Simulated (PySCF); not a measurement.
C5H9BF2.
Z-matrix (Å and degrees, PBE0-D3(BJ)/def2-SVP geometry), rows numbered from 1:
```
F 
B   1  1.3225
F   2  1.3219  1  115.89
C   2  1.5585  1  122.60  3  -179.90
C   4  1.5244  2  115.96  1    -2.56
C   5  1.5071  4  113.07  2  -178.61
C   6  1.5013  5  119.88  4    82.47
C   6  1.4980  5  120.58  4   153.31
H   4  1.1060  2  107.72  1  -127.24
H   4  1.1065  2  107.04  1   121.64
H   5  1.1035  4  109.74  2    58.64
H   5  1.1036  4  109.63  2   -56.73
H   6  1.0966  5  114.12  4   -61.23
H   7  1.0946  6  117.64  8  -107.83
H   7  1.0931  6  118.71  8   107.99
H   8  1.0930  6  118.65  7  -108.09
H   8  1.0942  6  117.52  7   108.00
```

Linear response at wB97X-D/def2-SVPD (PySCF, frozen core in the response, non-relativistic). Geometry: PBE0-D3(BJ)/def2-SVP, one conformer, isolated molecule.

Static isotropic polarisability: 70.64 au (10.47 Å³), principal values 61.7, 68.0, 82.2 au.

Question: What is the polarisability at 1064 nm and at the sodium D line?

Answer: 71.07 au at 1064 nm (+0.6 %), 72.08 au at 589.3 nm (+2.0 %). The rise at 589.3 nm is 3.32 times that at 1064 nm; a pure ω² law gives 3.26. The lowest singlet lies at 151 nm, shorter than both wavelengths.

Question: What is the isotropic C6 coefficient between two such molecules, C6 = (3/π)∫α(iω)² dω?

Answer: 2329 au (Eh·bohr⁶) by a ten-point quadrature over imaginary frequencies, which is 1390 eV·Å⁶ or 134 J·nm⁶/mol.

Question: Which effective excitation energy ω̄ makes London's formula C6 = (3/4)α²ω̄ exact here?

Answer: ω̄ = 4·C6/(3α²) = 0.622 Eh = 16.9 eV. A one-pole form α(ω) = α/(1 − ω²/ω̄²) fitted to the 1064 nm value gives 14.9 eV. London's choice of the ionisation energy (10.28 eV, ΔSCF at the same level) gives C6 = 1410 au, 39 % too low.

Question: How many electrons N does the Slater–Kirkwood formula C6 = (3/4)·√N·α^(3/2) need to give this C6?

Answer: N = (4·C6/3)²/α³ = 27.4; the species has 62 electrons in all.

Question: What n − 1 at the D line would an ideal gas of it have at 273.15 K and 1 atm (2.6868 × 10¹⁹ cm⁻³), by n − 1 = 2π·N·α′?

Answer: 18.03 × 10⁻⁴, a formal value whether or not that pressure can be reached.

Question: What three-body coefficient follows from the one-pole estimate C9 = (3/4)·α·C6?

Answer: 123000 au. This is an estimate from the two numbers above, not a computed integral.

Note: wB97X-D ran without an empirical dispersion term, which enters the total energy and its gradient alone.

Cost: the TDDFT wB97X-D/def2-SVPD run behind this (17 atoms in its input) needed 2.7 min of wall time on one thread of Arm Neoverse V2, with a peak memory of 1.2 GiB. The host was shared with other jobs, which can slow a run.
